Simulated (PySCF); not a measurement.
ethenoxysilane (C₂H₆OSi), SMILES [SiH3]OC=C. Heavy atoms are numbered as in [CH2:1]=[CH:2][O:3][SiH3:4]. Hydrogens are named by the atom that carries them.

The structure is a stationary point at B3LYP-D3(BJ)/def2-SVP. The geometry has at least one imaginary mode, so it is a saddle point at that level. Other conformers were not sampled.

The numbers are results of ωB97X/def2-TZVP (PySCF), not measurements.

ESP charges are fitted to the potential on shells at 1.4 to 2.0 van der Waals radii. Atomic charges (e), one atom of each kind:

```
atom          IAO  Mulliken  meta-Löwdin  Löwdin  ESP fit
----------  -----  --------  -----------  ------  -------
C1 (CH2)    -0.38     -0.34        -0.32   -0.25    -0.64
C2 (CH)      0.08      0.07         0.11   -0.32     0.11
O3          -0.61     -0.34        -0.57    0.11    -0.24
Si4 (SiH3)   0.91      0.35         0.77    0.21     0.36
H on C1      0.16      0.14         0.13    0.13     0.25
H on C2      0.12      0.11         0.10    0.13     0.12
H on Si4    -0.16     -0.04        -0.12   -0.05    -0.07
```

Task: Give the Mayer and Wiberg (Löwdin basis) orders of the bonds. (Estimate from the structure and the level; the computed values follow.)

Result: 
| bond | Mayer | Wiberg |
|---|---|---|
| C1–C2 | 1.89 | 2.21 |
| C2–O3 | 1.04 | 1.61 |
| O3–Si4 | 1.06 | 1.47 |
